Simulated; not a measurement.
A set of 12 reactions (hydrogenolysis), with CCSD(T)/CBS values in kJ/mol:

```
                                                reaction      ΔE
                    `CO[SiH2]Cl` + H₂ → `CO[SiH3]` + HCl    94.0
              `[NH2][AlH][Br]` + H₂ → `[AlH2][Br]` + NH₃    81.2
             `C=CC[SiH](F)Cl` + H₂ → `C=CC[SiH2]F` + HCl    91.8
  `F[C]1=[CH][GeH]1[F]` + H₂ → `F[C]1=[CH][GeH2]1` + H–F    34.3
         `O[SiH2]BO[SiH3]` + H₂ → `BO[SiH3]` + `O[SiH3]`   -48.9
                 `CCCOC(=O)OC` + H₂ → `COC(=O)OC` + `CC`   -46.4
                   `CC(N)(F)C=O` + H₂ → `CC(N)F` + `C=O`   -34.4
       `[SH][Ga]([SH])[SH]` + H₂ → `[SH][GaH][SH]` + H₂S    69.2
                       `NC(F)=C=O` + H₂ → `O=C=CF` + NH₃   -63.4
 `O[SiH2]/C=C\[SiH2]O` + H₂ → `O[SiH2]/C=C/[SiH3]` + H₂O    73.8
                   `CC(C)(C)CO` + H₂ → `CC(C)(C)C` + H₂O  -107.9
`[NH2][Al]([F])[PH]O` + H₂ → `[NH2][Al]([F])[PH2]` + H₂O   -64.4
```

Isolated molecules relaxed with PBE0-D4/def2-TZVP; ΔE leaves out vibrations. CCSD(T)/CBS adds triple-zeta CCSD(T) − MP2 to the extrapolated MP2 energy (def2 sets, frozen cores). This one scheme is used for every species. Double bonds are as drawn, so ΔE can hold a change between cis and trans. Functionals use def2-TZVPP. B3LYP here is the variant with VWN-RPA as its local correlation; programs differ in this. For Br, Ga, Ge outer-core shells are correlated without core-valence functions, which leaves a few kJ/mol of doubt a bond. Scalar relativity is left out up to krypton. Each species was taken in one conformer, which may not be the lowest.

Give the mean, mean absolute and largest difference (level minus CCSD(T)/CBS, kJ/mol) for: PBE-D4, r2SCAN-D4, B3LYP-D4, ωB97X-V, ωB97M-V, B2PLYP, r2SCAN, HF/def2-TZVPP, SCS-MP2/def2-TZVPP, HF/def2-QZVPP, SCS-MP2/def2-QZVPP, HF/CBS(def2), MP2/CBS(def2), CCSD/CBS(def2). (An estimate is asked.)

The calculation gave: 
```
             level   mean  mean absolute  largest
            PBE-D4    4.8            5.6     20.0
         r2SCAN-D4    6.5            6.8     14.0
          B3LYP-D4    2.6            4.7     11.0
           ωB97X-V    1.8            4.5     10.3
           ωB97M-V    2.0            4.0      7.4
            B2PLYP   -1.7            4.6     -9.3
            r2SCAN    5.2            5.8     13.1
     HF/def2-TZVPP  -14.8           15.8    -30.0
SCS-MP2/def2-TZVPP   -0.5            3.0     -9.1
     HF/def2-QZVPP  -15.0           16.2    -30.5
SCS-MP2/def2-QZVPP    0.1            2.6     -8.2
      HF/CBS(def2)  -15.0           16.3    -30.5
     MP2/CBS(def2)    4.4            5.3     10.5
    CCSD/CBS(def2)   -4.0            4.0     -5.4
```

The largest T1 diagnostic in the set is 0.016, for `O=C=CF` (customary mark 0.02).

CCSD(T)/CBS is a level of theory with its own doubt, and the functionals carry their triple-zeta basis error, so these figures describe this set and don't rank the functionals.

Wall-clock times of runs on species here (2 to 18 atoms): PBE-D4/def2-TZVPP single point (33 runs), 0.1 to 17 s each on 2 to 4 threads, plus one NVIDIA H100 GPU for 5 of the runs; B97M-V/def2-TZVPP single point (28 runs), 0.15 to 17 s each on 2 to 4 threads, plus one NVIDIA H100 GPU for 3 of the runs; wB97M-V/def2-TZVPP single point (33 runs), 0.15 to 24 s each on 2 to 4 threads, plus one NVIDIA H100 GPU for 5 of the runs; PBE0-D4/def2-TZVP vibrational analysis (25 runs), 0.15 s to 2.9 min each on 2 to 4 threads, plus one NVIDIA H100 GPU for one of the runs. They ran on various AMD EPYC, Arm Neoverse and Intel Xeon processors (where recorded). Some hosts and some GPUs were shared with other jobs. The program was a development build.
